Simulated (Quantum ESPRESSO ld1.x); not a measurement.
Species: U. Configuration: [Rn] 5f3 6d1 7s2. Calculated with ld1.x of Quantum ESPRESSO 7.5: Dirac Kohn-Sham, PW91, spin-unpolarised, spherical densities, point nucleus; open shells are shared between the two j in proportion to 2j + 1.

Normalised radial functions P(r) = r R(r) (large component), r in bohr:

```
   r/bohr * 6s1/2, o 6p3/2, + 7s1/2 (the largest magnitude, 0.996, reaches the edge; | marks zero, & curves that meet)
0.0007512                             & *
0.0008816                             o+*
 0.001035                             o+*
 0.001214                             o+*
 0.001425                             o+*
 0.001672                             o+*
 0.001962                             o+ *
 0.002302                             o+ *
 0.002702                             o+ *
 0.003171                             o+ *
 0.003721                             o+ *
 0.004367                             o+ *
 0.005124                             |&  *
 0.006013                             |& *
 0.007057                             |& *
 0.008281                             |& *
 0.009718                             |+&
   0.0114                             |+&
  0.01338                             +*o
   0.0157                             &  o
  0.01843                            *+  o
  0.02163                          * +|   o
  0.02538                         *  +|   o
  0.02978                        *  + |   o
  0.03495                        *  + |   o
  0.04102                        *  + |   o
  0.04813                         *  +|  o
  0.05648                           *+|o
  0.06629                            o+*
  0.07779                          o  |+  *
  0.09202                        o    | +   *
    0.108                       o     | +    *
   0.1267                        o    | +   *
   0.1487                          o  |+ *
   0.1745                           *+o
   0.2048                      *    + |   o
   0.2403                   *      +  |      o
    0.282                    *     +  |       o
   0.3309                         *  +|     o
   0.3884                             |&  *
   0.4558                        o    |   +       *
   0.5348                   o         |    +         *
   0.6276                 o           |   +       *
   0.7365                   o         |+  *
   0.8643                     *    &  |
    1.014           *           +     |     o
     1.19    *                 +      |              o
    1.397  *                    +     |                    o
    1.639     *                     + |                      o
    1.924           *                 |  +                  o
    2.257                 *           |       +         o
    2.649                      *      |            &
    3.109                          *  |        o     +
    3.648                            *|    o         +
    4.281                             * o           +
    5.024                             *o         +
    5.896                             &       +
    6.919                             &    +
    8.119                             &  +
    9.528                             & +
    11.18                             &+
    13.12                             &
```

6s1/2: eigenvalue -47.658 eV, 5 radial nodes at r = 0.0154, 0.0633, 0.163, 0.359, 0.780 bohr, <r> = 1.47 bohr, 90 % of the charge inside 2.09 bohr. 6p3/2: eigenvalue -21.072 eV, 4 radial nodes at r = 0.0623, 0.175, 0.402, 0.914 bohr, <r> = 1.89 bohr, 90 % of the charge inside 2.74 bohr. 7s1/2: eigenvalue -4.285 eV, 6 radial nodes at r = 0.0154, 0.0633, 0.163, 0.356, 0.759, 1.75 bohr, <r> = 4.06 bohr, 90 % of the charge inside 5.94 bohr.

The run behind this took 2 s of wall time on one thread (processor not recorded).
